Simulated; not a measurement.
The numbers below are computed, except where a source is named.
Ionisation ladder of iodine, from I V to I XII. Each ion is in the ground configuration listed by NIST, and IE = E(next ion) - E(this ion). Code: a radial shooting solver on a logarithmic mesh with Libxc functionals. Model: scalar-relativistic Kohn-Sham, BLYP, spin-polarised, spherical densities, finite nucleus; open shells are filled with parallel spins first (spin-orbit coupling, left out, can overturn this in heavy ions); Fermi nuclear charge, rms radius 4.75 fm.

| species | configuration | IE, Delta-SCF (eV) | <r> HOMO (bohr) | IE, NIST (eV) | kind | error (eV) |
|---|---|---|---|---|---|---|
| I V | [Kr] 4d10 5s2 5p1 | 50.388 | 2.03 | 51.52 | exp. | -1.132 |
| I VI | [Kr] 4d10 5s2 | 75.182 | 1.75 | 74.4 | semi-emp. | +0.782 |
| I VII | [Kr] 4d10 5s1 | 88.880 | 1.70 | 87.6 | semi-emp. | +1.270 |
| I VIII | [Kr] 4d10 | 150.90 | 0.896 | 150.8 | exp. | +0.1 |
| I IX | [Kr] 4d9 | 174.12 | 0.877 | 171 | theory | +3.1 |
| I X | [Kr] 4d8 | 198.06 | 0.859 | 197 | theory | +1.1 |
| I XI | [Kr] 4d7 | 222.67 | 0.842 | 221 | theory | +1.8 |
| I XII | [Kr] 4d6 | 247.92 | 0.826 | 247 | theory | +0.9 |

Reference values: NIST Atomic Spectra Database (exp. = measured, semi-emp. = semi-empirical, theory = theoretical value adopted there). Errors are taken from the NIST values before rounding. The ionisation energy per charge of the ion left behind rises most, in proportion, at I VIII ([Kr] 4d10), from 12.697 to 18.863 eV. Against the entries that are not theoretical the mean signed error is +0.1 % and the largest -2.2 %. Open shells are spherical and high-spin; term and fine-structure splittings are not resolved. Spin-orbit splitting is averaged out at the scalar-relativistic level.

Run times: 9 timed runs behind this took 0.15 to 2.6 s of wall time each (median 0.16 s), on one thread (processor not recorded).
